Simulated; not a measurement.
`C[Si@H](N)[Si@@H](N)F` → `C[SiH](N)N` + `F[SiH]`  (silylene formation by 1,1-elimination)

Calculated with an electronic-structure code (gas phase, PBE0-D4/def2-TZVP geometries, no zero-point term in ΔE). CCSD(T)/CBS adds triple-zeta CCSD(T) − MP2 to the extrapolated MP2 energy (def2 sets, frozen cores). This one scheme is used for every species. One conformer a species, not always the lowest.

| level | ΔE (eV) |
| --- | --- |
| CCSD(T)/def2-TZVPP | 1.97 |
| MP2/def2-QZVPP | 2.13 |
| SCS-MP2/def2-QZVPP | 2.01 |
| CCSD/CBS(def2) | 1.98 |

**Question.** What does CCSD(T)/CBS give? (Best estimate.)

**Answer.** The calculation gave: +2.03 eV. The listed levels differ from it by -0.06, 0.10, -0.02, -0.05 eV.

Largest T1 diagnostic among the species: 0.015.

The D4 term adds +0.18 eV with B3LYP and +0.10 eV with PBE0; it sums over pairs of atoms, weighted by their polarisabilities, and B3LYP, whose exchange is more repulsive, gets the larger term. From PBE to PBE0 (25 % exact exchange), in def2-TZVPP and without D4, ΔE moves by +0.09 eV. In def2-TZVPP, CCSD(T) changes the Hartree–Fock value by +0.17 eV (the triples alone add +0.04 eV) and MP2 changes it by +0.30 eV.

B3LYP here is the variant with VWN-RPA as its local correlation; programs differ in this.

CCSD(T)/CBS has its own doubt, a few kJ/mol and more with outer-core shells, so smaller differences from it don't rank the levels.

Wall-clock times of runs on species here (3 to 15 atoms): PBE0-D4/def2-TZVPP single point (3 runs), 0.4 to 2.4 s each on 2 to 4 threads, plus one NVIDIA H100 GPU for one of the runs; PBE0-D4/def2-TZVP vibrational analysis (2 runs), 3.7 s to 1.8 min each on 2 to 4 threads. They ran on AMD EPYC 7R13 or Arm Neoverse V2 (where recorded). Some hosts and some GPUs were shared, and the program was a development build.
